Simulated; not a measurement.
Values are calculated unless marked as measured or tabulated.
The astatine anion At-, [Rn], held by a Watson sphere: a shell of charge +1 at radius R that stands for the Madelung well of a crystal (potential energy -1/R inside, -1/r outside, in hartree with lengths in bohr). Level of theory: scalar-relativistic Kohn-Sham, LDA (Slater exchange, Perdew-Wang correlation), spin-polarised, spherical densities, finite nucleus; Fermi nuclear charge, rms radius of each element as measured or else 0.836 A^(1/3) + 0.57 fm (a radial shooting solver on a logarithmic mesh with Libxc functionals). Response by self-consistent Sternheimer equations with the Hartree and adiabatic LDA kernel, the relativistic mass of each level held fixed and spin-orbit coupling left out. The sphere does not respond.

R (bohr)  e(5d) (eV)  e(6s) (eV)  e(6p) (eV)  <r> 6p (bohr)  sum of <r^2> (bohr^2)  X-ray form factor at sin(theta)/lambda = 0.2 1/angstrom  alpha (bohr^3)
2.78         -39.140     -19.662      -7.255          2.650                  85.14                                                   71.529           45.28
4.73         -37.524     -17.700      -5.494          2.810                  92.21                                                   71.483           69.22
4.8          -37.472     -17.644      -5.437          2.813                  92.37                                                   71.483           70.00
5.02         -37.313     -17.474      -5.262          2.822                  92.81                                                   71.484           72.38
5.19         -37.193     -17.347      -5.132          2.827                  93.11                                                   71.485           74.13
5.52         -36.970     -17.113      -4.893          2.837                  93.62                                                   71.487           77.29
5.89         -36.735     -16.869      -4.644          2.845                  94.09                                                   71.488           80.49
6.11         -36.603     -16.734      -4.506          2.849                  94.33                                                   71.489           82.21
6.38         -36.448     -16.575      -4.345          2.853                  94.57                                                   71.489           84.14

Run times: 9 timed runs behind this needed 0.69 to 0.74 s of wall time each (median 0.72 s), on one thread (processor not recorded).
